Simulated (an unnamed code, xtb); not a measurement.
One start, two levels: H6O3Si2 (intended: SMILES O[SiH2]O[SiH2]O), positions of O3 and Si4 exchanged.

```xyz
11

O     -0.4977    -0.9369     2.1235
Si     0.7678    -0.9269     0.9621
O     -0.4951     0.6720    -0.8963
Si     0.1080    -0.9181    -0.6285
O     -1.1506     0.7688    -2.4791
H     -0.6135     0.0129     2.3786
H      1.6539     0.2296     1.1823
H      1.5722    -2.1458     1.1308
H      0.5914     1.6573    -0.7695
H     -1.5565     0.9819     0.0750
H     -0.3797     0.6050    -3.0789
```
Charge 0, spin multiplicity 1.

With GFN2-xTB in xtb the first stationary point (minimum of the loosely bound pieces) lies 20.18 eV below the start; it ends as a complex of H4O2Si2 + H2O (closest contact O1···H10 1.8 Å); point group C1.

What does PBE0/def2-TZVP, restricted as run in the unnamed code give from the same start?

A different structure: the first stationary point (minimum) lies 15.79 eV below the start; it rearranges (lost Si2–O3, Si4–H9, Si4–H10; formed Si2–Si4, O3–H9, O3–H10); point group C1.
Bonds (Å): O1–Si2 1.708, O1–H6 0.958, Si2–Si4 2.444, Si2–H7 1.496, Si2–H8 1.495, O3–Si4 2.063, O3–H9 0.962, O3–H10 0.996, Si4–O5 1.685, O5–H11 0.959; angles (°): Si2–O1–H6 119.3, O1–Si2–Si4 100.3, O1–Si2–H7 106.9, O1–Si2–H8 107.1, Si4–Si2–H7 117.4, Si4–Si2–H8 118.2, H7–Si2–H8 105.9, Si4–O3–H9 108.7, Si4–O3–H10 107.4, H9–O3–H10 108.5, Si2–Si4–O3 83.7, Si2–Si4–O5 93.5, O3–Si4–O5 95.5, Si4–O5–H11 112.8. GFN2-xTB: Distances between the pieces and their soft modes are only loosely converged.
PBE0: Another start of this set ends 3.65 eV lower at this level (the intended structure, SMILES O[SiH2]O[SiH2]O; C2). Bonds are judged by distance (1.2 times the sum of covalent radii, 1.32 for bridging hydrogen, 1.5 where pieces are held stiffly; atoms across a flat four-ring of two O, N, S or halogen bridges, and doubly bridged s-block atoms, are not joined).
